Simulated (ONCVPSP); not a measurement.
# Pseudopotential generation for Al: ONCV, PBE, scalar-relativistic.

ONCVPSP 4.0.1 was run on this input:

```
# ATOM AND REFERENCE CONFIGURATION
# atsym  z   nc   nv     iexc    psfile
  Al 13.00    3    2        4      upf
#
#   n    l    f
    1    0    2.00
    2    0    2.00
    2    1    6.00
    3    0    2.00
    3    1    1.00
#
# PSEUDOPOTENTIAL AND OPTIMIZATION
# lmax
    1
#
#   l,   rc,      ep,       ncon, nbas, qcut
    0    2.35    0.00    3    8    3.40
    1    2.20    0.00    3    8    3.20
#
# LOCAL POTENTIAL
# lloc, lpopt,  rc(5),   dvloc0
    4    5    1.55    0.00
#
# VANDERBILT-KLEINMAN-BYLANDER PROJECTORs
# l, nproj, debl
    0    1    3.80
    1    2    3.70
#
# MODEL CORE CHARGE
# icmod, fcfact, rcfact
    3    5.00    1.25
#
# LOG DERIVATIVE ANALYSIS
# epsh1, epsh2, depsh
   -2.00    5.00    0.02
#
# OUTPUT GRID
# rlmax, drl
    6.00    0.01
#
# TEST CONFIGURATIONS
# ncnf
    4
# nvcnf
#   n    l    f
    2
    3    0    2.00
    3    1    0.00
#
    2
    3    0    1.00
    3    1    0.00
#
    2
    3    0    2.00
    3    1    0.50
#
    2
    3    0    1.00
    3    1    2.00
#
```

Command:

```bash
oncvpsp.x < Al.dat > Al.out
```

The program printed (shortened: citation, most of the input echo, consistency checks and plot data are left out):

```
ONCVPSP  (Optimized Norm-Conservinng Vanderbilt PSeudopotential)
scalar-relativistic version 4.0.1

#   n    l    f        energy (Ha)
    1    0    2.00    -5.5533531E+01
    2    0    2.00    -3.9749958E+00
    2    1    6.00    -2.5593353E+00
    3    0    2.00    -2.8491419E-01
    3    1    1.00    -9.9667823E-02

Reference configufation results
  iterations    25
  all-electron total energy (Ha)   -2.42684666D+02

Begin loop to  construct optimized pseudo wave functions
and semi-local pseudopoentials for all angular momenta

Calculating optimized projector #   1

 for l=   0

    Fraction of norm inside rc  0.484742
    Optimizing pswf for qcut=   3.41 a_B^-1,  ecut=   5.80 Ha
    Residual kinetic energy error=  7.61D-05 Ha

    Energy error per electron        Cutoff
         Ha          eV             Ha
         0.01000     0.27211        2.43
         0.00100     0.02721        4.21
         0.00010     0.00272        5.73
         0.00001     0.00027       30.89

   Wellstate for l =  1  n =  6
     eigenvalue =   3.6003
     asymptotic potential =   4.1003
     half-point radius =  4.1612

Calculating optimized projector #   1

 for l=   1

    Fraction of norm inside rc  0.208420
    Optimizing pswf for qcut=   3.20 a_B^-1,  ecut=   5.13 Ha
    Residual kinetic energy error=  3.92D-05 Ha

    Energy error per electron        Cutoff
         Ha          eV             Ha
         0.01000     0.27211        1.27
         0.00100     0.02721        2.01
         0.00010     0.00272        3.01
         0.00001     0.00027       15.59

Calculating optimized projector #   2

 for l=   1

    Fraction of norm inside rc  0.147856
    Optimizing pswf for qcut=   3.20 a_B^-1,  ecut=   5.13 Ha
    Residual kinetic energy error=  3.88D-02 Ha

    Energy error per electron        Cutoff
         Ha          eV             Ha
         0.01000     0.27211        6.67
         0.00100     0.02721       13.78
         0.00010     0.00272       55.52
         0.00001     0.00027       83.60

Construct Vanderbilt / Kleinmman-Bylander projectors

B matrix Hermiticity error, ll=   1
   1   2    5.0288E-05

  Orthonormal projector coefficients  3.8338E+00  5.2786E-01

Model core correction analysis
  based on d2Exc/dn_idn_j

d2excae - all-electron derivatives

   -3.680580D-02   -2.766072D-02
   -2.765875D-02   -2.849600D-02

d2excps - pseudofunction derivatives with no core correction

   -3.996075D-02   -2.868993D-02
   -2.869164D-02   -2.875081D-02

rms 2nd derivative error    1.742465E-03

rmatch, rhocmatch    1.4115    0.3298

Teter function model core charge with specified parameters

d2excps - pseudofunction derivatives with core correction

   -3.731341D-02   -2.800940D-02
   -2.801103D-02   -2.866342D-02

rms 2nd derivative error    3.644782E-04

Pseudoatom total energy   -1.953831

Diagnostic tests using Vanderbilt-Kleinman-Bylander pseudopotentials
  1 or more projectors used as specified by nproj input data

   l    rcore       rmatch      e in        delta e   norm test  slope test

   0   2.3610496   2.4327362  -0.2849142   0.0000197   1.0000003   1.0002364

   1   2.2106874   2.2778086  -0.0996678   0.0000078   1.0000421   0.9998023
   1   2.2106874   2.2778086   3.6003322   0.0003277   1.0000629   1.0000629

 Testing for bound ghosts
   n   l    E NL Schr. Eq   E Basis Diag.   E Cutoff

   1   0       -0.284894       -0.283486     33.56

   2   1       -0.099660       -0.084006     61.47

 Testing for highly-localized positive-energy ghosts
       l    <radius>/rc     E Basis Diag.   E Cutoff

       0        0.972159        0.112761     33.56  WARNING - GHOST(+)

Test configuration 0

   n   l     f        eae           eps        diff
   1   0  2.0000  -55.53353116
   2   0  2.0000   -3.97499583
   2   1  6.0000   -2.55933530
   3   0  2.0000   -0.28491419   -0.28489448    1.97D-05
   3   1  1.0000   -0.09966782   -0.09966002    7.81D-06

    Total energies and differences
      AE_ref= -2.42684666D+02  AE_tst= -2.42684666D+02  dif=  0.00D+00
      PS_ref= -1.95383148D+00  PS_tst= -1.95383148D+00  dif= -4.44D-16
      PSP excitation error=  4.44D-16

Test configuration 1

   n   l     f        eae           eps        diff
   1   0  2.0000  -55.84548693
   2   0  2.0000   -4.28139008
   2   1  6.0000   -2.86614977
   3   0  2.0000   -0.54427607   -0.54285243    1.42D-03

    Total energies and differences
      AE_ref= -2.42684666D+02  AE_tst= -2.42472946D+02  dif=  2.12D-01
      PS_ref= -1.95383148D+00  PS_tst= -1.74238856D+00  dif=  2.11D-01
      PSP excitation error=  2.78D-04

Test configuration 2

   n   l     f        eae           eps        diff
   1   0  2.0000  -56.31071886
   2   0  2.0000   -4.73212529
   2   1  6.0000   -3.31704612
   3   0  1.0000   -0.87271849   -0.86587509    6.84D-03

    Total energies and differences
      AE_ref= -2.42684666D+02  AE_tst= -2.41766424D+02  dif=  9.18D-01
      PS_ref= -1.95383148D+00  PS_tst= -1.03952539D+00  dif=  9.14D-01
      PSP excitation error=  3.94D-03

Test configuration 3

   n   l     f        eae           eps        diff
   1   0  2.0000  -55.67649395
   2   0  2.0000   -4.11605573
   2   1  6.0000   -2.70055887
   3   0  2.0000   -0.40769662   -0.40728158    4.15D-04
   3   1  0.5000   -0.20951108   -0.20931167    1.99D-04

    Total energies and differences
      AE_ref= -2.42684666D+02  AE_tst= -2.42608023D+02  dif=  7.66D-02
      PS_ref= -1.95383148D+00  PS_tst= -1.87722362D+00  dif=  7.66D-02
      PSP excitation error=  3.59D-05

Test configuration 4

   n   l     f        eae           eps        diff
   1   0  2.0000  -55.60231378
   2   0  2.0000   -4.04183156
   2   1  6.0000   -2.62575839
   3   0  1.0000   -0.31508232   -0.31525010   -1.68D-04
   3   1  2.0000   -0.12285761   -0.12265330    2.04D-04

    Total energies and differences
      AE_ref= -2.42684666D+02  AE_tst= -2.42495805D+02  dif=  1.89D-01
      PS_ref= -1.95383148D+00  PS_tst= -1.76483245D+00  dif=  1.89D-01
      PSP excitation error= -1.37D-04
```

The run took about 1.7 s on one core of a shared server CPU.
